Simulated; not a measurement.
Fractional charge and spin in the 6s shell of americium: the spin-up occupation runs from 0 to 1 and the spin-down occupation from 0 to 1; the fullest corner is Am3+, [Xe] 4f14 5d10 5f(up 3, down 3) 6p6 6s(up 1, down 1). All-electron calculation, scalar-relativistic Kohn-Sham, PBE, spin-polarised, spherical densities, finite nucleus; Fermi nuclear charge, rms radius of each element as measured or else 0.836 A^(1/3) + 0.57 fm. Program: a radial shooting solver on a logarithmic mesh with Libxc functionals. Energy (eV) above the fullest corner. The planes named below are the two flat planes that join the four corners, with an edge along up + down = one added electron.

down \ up,0,0.25,0.5,0.75,1
0,183.574,157.412,132.156,107.799,84.333
0.25,157.412,132.211,107.907,84.492,61.958
0.5,132.156,107.907,84.545,62.062,40.451
0.75,107.799,84.492,62.062,40.502,19.801
1,84.333,61.958,40.451,19.801,0.000

Corners above the fullest one (they belong to Am4+ and the next ion): (up 1, down 0) 84.333 eV, (up 0, down 1) 84.333 eV, (up 0, down 0) 183.57 eV. With half an added electron in each spin the energy lies 0.212 eV from the planes, and with half an added electron in spin up alone -1.797 eV. The planes are only a guide here: the flat-plane condition holds for ground states with one frontier orbital, while this shell lies below other occupied shells, so the corners above the fullest one are inner-hole states and not the ground states of those ions.

Run times: 15 timed runs behind this needed 0.46 to 0.71 s of wall time each (median 0.51 s), on one thread (processor not recorded).
